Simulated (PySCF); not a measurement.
Isomers of C5H5NO2Si, mass 139.009 u with the commonest isotopes. Level of theory: CAM-B3LYP/def2-SVPD in PySCF (dipole) on a GFN2-xTB geometry, gas phase. One conformer each, none proved a minimum here; rigid rotors.

Question: Order these by dipole moment, largest first.
A. `[CH:1]#[C:2]/[CH:3]=[C:4](/[C:5]#[N:6])[O:7][SiH2:8][OH:9]` with C3–C4–O7–Si8 0°, C4–O7–Si8–O9 179°, O7–Si8–O9–H 180°
B. `c1cnc2c(c1)O[SiH2]O2`
C. `[N:1]#[C:2][Si@H:3]1[CH:4]=[C:5]([O:6][CH:7]=[O:8])[CH2:9]1` with C4–C5–O6–C7 -3°, C5–O6–C7–O8 -1°

Answer: A (5.65 D), C (4.03 D), B (2.46 D).

Question: Order these by rotational constant C, smallest first.
A. `[N:1]#[C:2][SiH2:3][C:4]1=[CH:5][CH2:6][O:7][C:8]1=[O:9]` with C2–Si3–C4–C5 0°
B. `[CH:1]#[C:2]/[CH:3]=[C:4](/[C:5]#[N:6])[O:7][SiH2:8][OH:9]` with C3–C4–O7–Si8 0°, C4–O7–Si8–O9 179°, O7–Si8–O9–H 180°
C. `C1=CN=C2O[SiH2]OC2=C1`
D. `[N:1]#[C:2][Si@H:3]1[CH:4]=[C:5]([O:6][CH:7]=[O:8])[CH2:9]1` with C4–C5–O6–C7 -3°, C5–O6–C7–O8 -1°

Answer: D (647.4 MHz), B (675.4 MHz), A (691.9 MHz), C (939.8 MHz).

Question: Order these by radius of gyration √(Σ m r²/M), smallest first.
A. `[N:1]#[C:2][Si@H:3]1[CH:4]=[C:5]([O:6][CH:7]=[O:8])[CH2:9]1` with C4–C5–O6–C7 -3°, C5–O6–C7–O8 -1°
B. `[N:1]#[C:2][SiH2:3][C:4]1=[CH:5][CH2:6][O:7][C:8]1=[O:9]` with C2–Si3–C4–C5 0°
C. `c1cnc2c(c1)O[SiH2]O2`
D. `[CH:1]#[C:2]/[CH:3]=[C:4](/[C:5]#[N:6])[O:7][SiH2:8][OH:9]` with C3–C4–O7–Si8 0°, C4–O7–Si8–O9 179°, O7–Si8–O9–H 180°

Answer: C (1.973 Å), B (2.300 Å), D (2.325 Å), A (2.443 Å).

| SMILES | point group | Ia (u·Å²) | Ib (u·Å²) | Ic (u·Å²) | κ | μa (D) | μb (D) | μc (D) |
| --- | --- | --- | --- | --- | --- | --- | --- | --- |
| N#C[Si@H]1C=C(OC=O)C1 | C1 | 140.83 | 737.27 | 780.59 | -0.97 | 2.38 | 3.03 | 1.20 |
| c1cnc2c(c1)O[SiH2]O2 | Cs | 135.37 | 408.69 | 537.73 | -0.79 | 1.09 | 2.21 | 0.00 |
| C#C/C=C(/C#N)O[SiH2]O | Cs | 329.73 | 424.58 | 748.30 | 0.20 | 4.68 | 3.15 | 0.01 |
| N#C[SiH2]C1=CCOC1=O | Cs | 180.96 | 558.78 | 730.39 | -0.80 | 0.94 | 2.37 | 0.01 |

Cost: 4 timed runs behind this (TDDFT CAM-B3LYP/def2-SVPD; inputs of 14 atoms) needed 35 to 74 s of wall time each, on one thread of various Arm Neoverse and Intel Xeon processors. The hosts were shared with other jobs, which can slow a run.
